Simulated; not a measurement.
Values are calculated unless marked as measured or tabulated.
Species: Rn III. Configuration: [Xe] 4f14 5d9 6s2 6p5 (not the ground configuration).

Code: a radial shooting solver on a logarithmic mesh with Libxc functionals. Model: scalar-relativistic Kohn-Sham, r2SCAN, spin-polarised, spherical densities, finite nucleus; open shells are filled with parallel spins first (spin-orbit coupling, left out, can overturn this in heavy ions); meta-GGA in the generalised Kohn-Sham scheme; Fermi nuclear charge, rms radius 5.6915 fm.

Energy parts (hartree):
total: -23547.4209
kinetic: 26984.8988
electron-nucleus: -58982.0906
Hartree: 8868.7739
exchange-correlation: -419.0031

Orbitals (lengths in bohr, moments of r in powers of bohr; <r^-3> diverges for s and p1/2; r(max) is where P^2 peaks; r(90%) holds 90 % of the orbital's charge):
orbital,occ.,eigenvalue (hartree),r(90%),<r^-3>,r(max)
1s up,1,-3627.039,0.0277,-,0.009126
1s down,1,-3627.038,0.0277,-,0.009126
2s up,1,-662.5474,0.0985,-,0.05340
2s down,1,-662.5388,0.0985,-,0.05340
2p up,3,-562.0444,0.0948,35860,0.04490
2p down,3,-562.0367,0.0948,35860,0.04490
3s up,1,-163.7420,0.239,-,0.1506
3s down,1,-163.7399,0.239,-,0.1506
3p up,3,-135.2093,0.248,8494,0.1518
3p down,3,-135.2064,0.248,8493,0.1518
3d up,5,-107.7709,0.233,994.6,0.1240
3d down,5,-107.7648,0.233,994.6,0.1240
4s up,1,-40.09401,0.510,-,0.3374
4s down,1,-40.08621,0.510,-,0.3374
4p up,3,-30.71309,0.551,2144,0.3574
4p down,3,-30.70646,0.551,2144,0.3574
4d up,5,-20.34237,0.591,225.5,0.3620
4d down,5,-20.33433,0.591,225.5,0.3620
4f up,7,-9.05934,0.638,47.93,0.3215
4f down,7,-9.04953,0.638,47.96,0.3215
5s up,1,-8.53208,1.09,-,0.7203
5s down,1,-8.49076,1.09,-,0.7195
5p up,3,-5.78210,1.24,447.2,0.7990
5p down,3,-5.73556,1.24,448.6,0.7984
5d up,5,-2.68173,1.56,35.81,0.9271
5d down,4,-2.63262,1.56,35.89,0.9268
6s up,1,-1.62305,2.54,-,1.611
6s down,1,-1.57700,2.55,-,1.613
6p up,3,-1.00440,3.12,65.42,1.932
6p down,2,-0.96497,3.15,64.07,1.937

The highest occupied level is 6p down at -26.258 eV. Summed over all electrons, <r^2> = 57.84 bohr^2, which gives a Langevin (diamagnetic) susceptibility term of -45.8 x 10^-6 cm^3/mol. The density falls to 0.001 e/bohr^3 at r = 3.99 bohr. The electron density at the nucleus is 4.092e+06 e/bohr^3 (large components only).

The calculation behind this took 0.28 s of wall time on one thread (processor not recorded).
